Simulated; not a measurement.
Values are calculated unless marked as measured or tabulated.
Orbital eigenvalues (eV) of neutral californium, [Rn] 5f10 7s2, at several levels of relativity; Dirac values are averaged over j with weights 2j + 1. Spin-unpolarised spherical Kohn-Sham, LDA (Slater exchange, Perdew-Wang correlation), point nucleus unless stated (finite: rms radius 5.8435 fm), a radial shooting solver on a logarithmic mesh with Libxc functionals. A level marked "c x" has the speed of light scaled by that factor and shares open shells by 2j + 1; other Dirac levels either fill j = l - 1/2 first or share by 2j + 1.

| shell | non-rel. | scalar-rel. | scalar-rel., finite nucleus | Dirac, c x 1.25 | change of magnitude, last against first (%) |
|---|---|---|---|---|---|
| 4p | -1199.6 | -1326.3 | -1326.5 | -1288.0 | +7.37 |
| 4d | -932.23 | -925.93 | -926.09 | -927.16 | -0.54 |
| 4f | -558.84 | -515.53 | -515.65 | -530.38 | -5.09 |
| 5s | -290.33 | -402.71 | -401.58 | -350.83 | +20.84 |
| 5p | -232.77 | -262.18 | -262.24 | -253.55 | +8.93 |
| 5d | -130.82 | -126.46 | -126.51 | -127.84 | -2.28 |
| 6s | -38.096 | -56.572 | -56.362 | -47.454 | +24.56 |
| 6p | -22.596 | -24.347 | -24.371 | -24.071 | +6.53 |
| 5f | -12.290 | -4.2258 | -4.2542 | -6.9772 | -43.23 |
| 7s | -3.4220 | -4.1756 | -4.1662 | -3.7887 | +10.72 |
| 6d (empty) | -2.6077 | -0.94052 | -0.95188 | -1.5512 | -40.51 |
| 7p (empty) | -1.3836 | -0.92912 | -0.93564 | -1.1601 | -16.16 |

Timing: 4 timed runs behind this took 0.19 to 0.33 s of wall time each, on one thread (processor not recorded).
